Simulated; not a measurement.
Reaction (adduct formation): `CBC` + H₂O → `C[BH-](C)[OH2+]`

Computed with an electronic-structure code on PBE0-D4/def2-TZVP structures; ΔE is electronic, products minus reactants. CBS: MP2 limit from def2 TZ/QZ plus the TZ coupled-cluster correction, frozen cores. This one scheme is used for every species. Functionals use def2-TZVPP. B3LYP here is the variant with VWN-RPA as its local correlation; programs differ in this. HSE06 is defined as in plane-wave codes. One conformer a species, not always the lowest.

CCSD(T)/CBS gives -28.1 kJ/mol.

(1) Another level gave -35.9 kJ/mol. Which?
A. CAM-B3LYP/def2-TZVPP
B. MP2/def2-TZVPP
C. B3LYP/def2-TZVPP
D. HSE06/def2-TZVPP

(2) What do rigid-rotor, harmonic-oscillator terms from PBE0-D4/def2-TZVP frequencies (298.15 K, 1 bar) make of the CCSD(T)/CBS value? (Best estimate.)

Largest T1 diagnostic among the species: 0.009.

Answers

(1) B. MP2/def2-TZVPP -35.9, CAM-B3LYP -24.1, HSE06 -29.5, B3LYP -13.4 kJ/mol.

(2) Computed: ΔZPE = +16.3 kJ/mol, ΔH = -17.2 kJ/mol, ΔS = -145 J/(mol·K), ΔG = +26.2 kJ/mol.

In def2-TZVPP, CCSD(T) changes the Hartree–Fock value by −41.5 kJ/mol (the triples alone add −5.9 kJ/mol) and MP2 changes it by −43.9 kJ/mol. At CCSD(T), def2-SVP lies −24.7 kJ/mol from the extrapolated value and def2-TZVPP −5.4 kJ/mol.

CCSD(T)/CBS has its own doubt, a few kJ/mol and more with outer-core shells, so smaller differences from it don't rank the levels.

Wall times of runs on species here (3 to 13 atoms): CCSD(T)/def2-SVP single point (3 runs), 0.15 to 7.5 s each; PBE0-D4/def2-TZVPP single point (3 runs), 0.2 to 4.6 s each; PBE0-D4/def2-TZVP relaxation (3 runs), 0.8 to 31 s each; PBE0-D4/def2-TZVP vibrational analysis (3 runs), 0.8 s to 4.7 min each. They ran on 2 threads (processor not recorded). The program was a development build.
